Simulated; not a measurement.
Values are calculated unless marked as measured or tabulated.
Task: These are the eigenvalues of the occupied orbitals of an atom or ion with whole-number occupations (Ry). Level of theory: Dirac Kohn-Sham, revPBE, spin-unpolarised, spherical densities, finite nucleus; Fermi nuclear charge, rms radius of each element as measured or else 0.836 A^(1/3) + 0.57 fm (a radial shooting solver on a logarithmic mesh with Libxc functionals).

| orbital | eigenvalue |
|---|---|
| 1s1/2 | -13391.05 |
| 2s1/2 | -2695.910 |
| 2p1/2 | -2625.403 |
| 2p3/2 | -1906.293 |
| 3s1/2 | -717.9360 |
| 3p1/2 | -683.3497 |
| 3p3/2 | -510.2658 |
| 3d3/2 | -455.7493 |
| 3d5/2 | -425.4799 |
| 4s1/2 | -202.3306 |
| 4p1/2 | -185.4633 |
| 4p3/2 | -136.5402 |
| 4d3/2 | -110.1847 |
| 4d5/2 | -102.1255 |
| 4f5/2 | -67.49608 |
| 4f7/2 | -65.14410 |
| 5s1/2 | -51.00010 |
| 5p1/2 | -43.54396 |
| 5p3/2 | -29.78330 |
| 5d3/2 | -18.89656 |
| 5d5/2 | -16.92685 |
| 6s1/2 | -8.58251 |
| 6p1/2 | -5.99302 |
| 5f5/2 | -4.23828 |
| 5f7/2 | -3.84475 |
| 6p3/2 | -3.31561 |
| 7s1/2 | -0.58072 |
| 6d3/2 | -0.52470 |
| 6d5/2 | -0.34858 |

Which element is it, and in what charge state? The configuration may be excited. Open shells, if any, fill j = l - 1/2 first.

Result: Z = 110, darmstadtium, charge 0: Ds in [Rn] 5f14 6d9 7s1. The list shows which subshells hold electrons but not how many an open one holds; the 1s level, -6695.5 hartree, gives Z - s = 115.7 by -(Z - s)^2/2, which with screening and relativity narrows Z to a few neighbours, and the depths of the outer levels then fix element, charge and occupations together.

The calculation behind this took 0.2 s of wall time on one thread (processor not recorded).
